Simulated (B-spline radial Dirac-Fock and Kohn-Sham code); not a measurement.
## Core and valence levels of Fm⁴⁴⁺

System: Fm⁴⁴⁺, configuration [Kr] 4d10 4f10; nuclear rms radius 5.8852 fm (A = 257).

Level of theory: ΔSCF Dirac-Fock with Breit, self-energy and vacuum polarisation, finite nucleus, configuration average; a B-spline atomic structure program. The model has no electron correlation. Energies are counted from the vacuum level.

All terms are in eV, carry their sign (relaxation lowers the binding energy) and add up to the binding energy; ⟨r⟩ is the mean radius of the orbital in the initial state.

```
subshell  −ε (Koopmans)  relaxation    Gaunt  retardation  self-energy  vacuum polarisation  binding energy  ⟨r⟩ (bohr)
       K       144828.4      -88.21  -714.03        69.42      -484.02               137.69        143749.3       0.012
      L1        29580.2      -43.78   -92.13         7.48       -84.26                23.49         29391.0       0.049
      L2        28649.9      -50.09  -153.54        13.53       -11.39                 3.80         28452.2       0.040
      L3        22793.1      -42.36   -92.93        23.19        -7.99                -0.63         22672.3       0.051
      M1         9028.7      -17.67   -20.02         1.76       -20.01                 5.63          8978.4       0.129
      M2         8604.7      -19.28   -32.35         2.34        -3.33                 1.03          8553.1       0.120
      M3         7203.3      -15.71   -19.36         5.01        -2.31                -0.18          7170.7       0.140
      M4         6553.2      -19.08   -14.87         1.56         1.03                -0.21          6521.7       0.121
      M5         6285.2      -17.92   -10.83         1.69         0.38                -0.19          6258.3       0.126
      N1         3618.1       -3.65    -5.89         0.59        -5.86                 1.66          3605.0       0.273
      N2         3420.6       -3.89    -9.16         0.71        -0.95                 0.31          3407.6       0.269
      N3         3011.2       -2.82    -5.32         1.48        -0.68                -0.05          3003.8       0.302
      N4         2701.9       -3.22    -3.72         0.42         0.26                -0.06          2695.6       0.293
      N5         2626.4       -2.89    -2.63         0.47         0.09                -0.05          2621.3       0.303
    N6,7         2228.0       -3.61    -0.90         0.11         0.21                -0.04          2223.7       0.283
```

For the deepest level, K (1s), the Breit terms make up -0.448 % of the binding energy, QED -0.241 % and orbital relaxation -0.061 %.

Going to the tabulated ground configuration of the next ion removes an electron from N6,7 (4f), computed at 2223.7 eV. NIST lists 2120 ± 110 eV as the ionisation energy of this species (theoretical), -103.73 eV from the computed value, within the stated uncertainty.
